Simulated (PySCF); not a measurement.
Radial density of No⁶⁶⁺ (nobelium, charge +66)

UHF, [Kr], closed-shell 1S. Computed with PySCF 2.14 in an even-tempered Gaussian basis (17 s from 11 bohr⁻², ratio 2.5; 11 p from 15 bohr⁻², ratio 2.5; 7 d from 26 bohr⁻², ratio 2.5; 4 f from 72 bohr⁻², ratio 2.7; 4 g from 110 bohr⁻², ratio 2.7), with no relativity, point nucleus.

```csv
r (bohr),4πr²ρ (e/bohr)
0.000253,0.5889
0.000426,1.608
0.000716,4.289
0.00120,10.98
0.00203,26.29
0.00341,56.16
0.00573,99.47
0.00965,131.6
0.0162,126.5
0.0273,145.6
0.0459,187.9
0.0772,150.8
0.130,161.7
0.218,51.27
0.367,24.16
0.618,0.1741
```

A non-relativistic calculation at this Z misses sizeable relativistic shifts. Spin-orbit coupling, which splits the p, d and f shells strongly at this Z, is absent.
